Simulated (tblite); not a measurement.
CH₂F, charge +1, singlet, at a GFN2-xTB geometry (a state made from the parent by changing its charge); IPEA1-xTB in tblite 0.6.0.

Here is a job for tblite.
```
$ tblite run mol.xyz --method ipea1 --charge 1 --spin 0 --json tblite.json --no-restart

# file mol.xyz
4

C     -0.58595132     0.05091825    -0.00330307
F      0.63592722    -0.05526108     0.00358479
H     -1.18862385    -0.87973611    -0.00226358
H     -1.01901322     1.07157633    -0.01018111
```

**Question.** Predict the main parts of the log of this tblite run.

**Answer.** 
```
xTB calculator
 | screened Coulomb repulsion
 | Coulomb electrostatics
 |  * isotropic Klopman-Ohno-Mataga-Nishimoto electrostatics
 |  * onsite third-order electrostatics
 | DFT-D3(BJ) dispersion correction

halogen bonding energy    0.0000000000000E+00 Eh
repulsion energy          7.1331920669353E-02 Eh
dispersion energy        -3.5750565746662E-04 Eh
number of electrons       1.2000000000000E+01 e
integral cutoff           4.0000000000000E+01 bohr

------------------------------------------------------------
  cycle        total energy    energy error   density error
------------------------------------------------------------
      1     -8.274120610619  -8.3450950E+00   3.0162475E-01
      2     -8.274918761392  -7.9815077E-04   2.5238138E-01
      3     -8.314378881123  -3.9460120E-02   1.3118423E-01
      4     -8.323411169923  -9.0322888E-03   5.0173919E-03
      5     -8.323467897180  -5.6727257E-05   2.5296730E-03
      6     -8.323479762584  -1.1865404E-05   8.7391665E-04
      7     -8.323480842743  -1.0801590E-06   4.0845807E-05
      8     -8.323480846332  -3.5893031E-09   2.1735868E-07
------------------------------------------------------------

electronic energy        -8.3944552613441E+00 Eh
total energy             -8.3234808463322E+00 Eh

Post processing:
 | Mayer-Wiberg bond orders

[Info] JSON dump of results written to 'tblite.json'
```
